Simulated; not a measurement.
Er3+, 65 electrons, occupied as [Xe] 4f11. Method: Dirac Kohn-Sham, SOGGA, spin-unpolarised, spherical densities, finite nucleus; open shells are shared between the two j in proportion to 2j + 1; Fermi nuclear charge, rms radius 5.2516 fm; computed with a radial shooting solver on a logarithmic mesh with Libxc functionals.

Normalised radial functions P(r) = r R(r) (large component), r in bohr:

```
   r/bohr * 5p3/2, o 5d3/2 (the largest magnitude, 0.954, reaches the edge; | marks zero, & curves that meet)
 0.000741                             &
 0.001141                             &
 0.001772                             &
  0.00273                             &
 0.004239                             &
 0.006529                             o*
  0.01014                             o*
  0.01562                             o  *
  0.02425                             o   *
  0.03735                             |o    *
  0.05799                             |  o  *
  0.08932                             *    o
   0.1387                     *       |     o
   0.2136                       *     | o
   0.3317                      o      |        *
   0.5109                     o       |          *
   0.7933                  *          |   o
    1.222  *                          |                 o
    1.897          *                  |                    o
    2.923                        *    |            o
    4.538                             *  o
     6.99                             &
```

5p3/2: eigenvalue -53.579 eV, 3 radial nodes at r = 0.0900, 0.262, 0.658 bohr, <r> = 1.46 bohr, 90 % of the charge inside 2.13 bohr. 5d3/2 (empty): eigenvalue -25.139 eV, 2 radial nodes at r = 0.235, 0.716 bohr, <r> = 2.05 bohr, 90 % of the charge inside 3.11 bohr.

The calculation behind this took 0.16 s on one thread of Arm Neoverse V2. The host was shared, so the time is rough.
